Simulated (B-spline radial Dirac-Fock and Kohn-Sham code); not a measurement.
## Cf⁴⁺: non-radiative channels of the K vacancy

System: Cf⁴⁺ in the configuration [Rn] 5f8.

Input of the calculation (task.json; shells as n, l, electrons):

```json
{"items": [{
  "Z": 98,
  "q": 4,
  "cfg": [[1, 0, 2], [2, 0, 2], [2, 1, 6], [3, 0, 2], [3, 1, 6], [3, 2, 10], [4, 0, 2], [4, 1, 6], [4, 2, 10], [4, 3, 14], [5, 0, 2], [5, 1, 6], [5, 2, 10], [5, 3, 8], [6, 0, 2], [6, 1, 6]],
  "A": 251,
  "rrms": 5.8435,
  "do": ["binding", "quiet", "decay"],
  "holes": ["K", "L1", "L2", "L3", "M1", "M2", "M3", "M4", "M5", "N1", "N2", "N3", "N4", "N5", "N6", "N7"]
}]}
```

Run with: `python xray_run.py task.json out`

Model: a relativistic independent-particle model: LDA orbitals of the hole state, radiative multipoles to third order, Auger rates from the Coulomb interaction with a continuum orbital, Dirac-Fock energies. Program: a B-spline atomic structure program. Kinetic energies are configuration averages from the vacuum level; the two-hole energies are estimated from single-hole states. The rates lack the Breit term, which in heavy atoms raises K-L1L1 and K-L1L2.

| transition | kinetic energy (eV) | width (meV) | share (%) |
| --- | --- | --- | --- |
| K-L1L1 | 82486.1 | 250 | 10.8 |
| K-L1L2 | 83399.8 | 417 | 18.0 |
| K-L1L3 | 88652.9 | 185 | 8.0 |
| K-L2L3 | 89493.6 | 394 | 17.1 |
| K-L3L3 | 94736.2 | 114 | 4.9 |
| K-L1M1 | 101954.8 | 104 | 4.5 |
| K-L1M2 | 102347.3 | 98.9 | 4.3 |
| K-L2M1 | 102852.1 | 69.4 | 3.0 |
| K-L2M3 | 104502.7 | 85.0 | 3.7 |
| K-L3M2 | 108461.1 | 70.8 | 3.1 |

The listed channels hold 77 % of the non-radiative rate. Summed by principal shells, of 2.31 eV in all: KLL 59.8 %, KLM 26.1 %, KLN 7.0 %, KMM 2.7 %, KLO 1.8 %, KMN 1.4 %.
